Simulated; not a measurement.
Isolated molecules relaxed with PBE0-D4/def2-TZVP; ΔE leaves out vibrations. CCSD(T)/CBS is the MP2 limit (def2-TZVPP, def2-QZVPP) plus CCSD(T) − MP2 in def2-TZVPP, frozen cores. DFT in def2-TZVPP. B3LYP here is the variant with VWN-RPA as its local correlation; programs differ in this. Each species was taken in one conformer, which may not be the lowest.

`CN([SiH3])[SiH2]O` + `O[SiH2][O][AlH2]` → `O[SiH]([SiH3])[O][AlH2]` + `CN[SiH2]O`  (formal exchange of groups at the Si–N bond)

```
             level  ΔE (kcal/mol)  difference from CCSD(T)/CBS
         r2SCAN-D4           12.9                         -2.1
           PBE0-D4           11.1                         -3.9
          B3LYP-D4           13.6                         -1.4
           ωB97M-V           15.2                          0.2
            B2PLYP           14.7                         -0.3
               PBE            8.9                         -6.1
            r2SCAN           12.8                         -2.2
              PBE0           10.6                         -4.4
             B3LYP           12.6                         -2.4
SCS-MP2/def2-TZVPP           17.5                          2.5
   CCSD/def2-TZVPP           15.3                          0.3
CCSD(T)/def2-TZVPP           15.2                          0.2
     HF/def2-QZVPP           17.1                          2.1
    MP2/def2-QZVPP           17.5                          2.5
SCS-MP2/def2-QZVPP           17.5                          2.5
     MP2/CBS(def2)           17.3                          2.3
       CCSD(T)/CBS           15.0                            0
```

Largest T1 diagnostic among the species: 0.013.

From PBE to PBE0 (25 % exact exchange), in def2-TZVPP and without D4, ΔE moves by +1.7 kcal/mol. The D4 term adds +1.0 kcal/mol with B3LYP and +0.5 kcal/mol with PBE0; it sums over pairs of atoms, weighted by their polarisabilities, and B3LYP, whose exchange is more repulsive, gets the larger term.

CCSD(T)/CBS has its own doubt, a few kJ/mol and more with outer-core shells, so smaller differences from it don't rank the levels.

Wall times of runs on species here (9 to 14 atoms): PBE0-D4/def2-TZVPP single point (4 runs), 2.9 to 10 s each on 2 to 4 threads, plus one NVIDIA H100 GPU for one of the runs; B97M-V/def2-TZVPP single point (3 runs), 11 to 13 s each on 2 to 4 threads; MP2/def2-QZVPP single point (4 runs), 13 to 30 s each on 2 to 4 threads, plus one NVIDIA H100 GPU for one of the runs; CCSD(T)/def2-TZVPP single point (4 runs), 11 s to 5.7 min each on 2 to 4 threads, plus one NVIDIA H100 GPU for one of the runs. They ran on various AMD EPYC and Arm Neoverse processors. The hosts and some GPUs were shared, so the times are rough. The program was a development build.
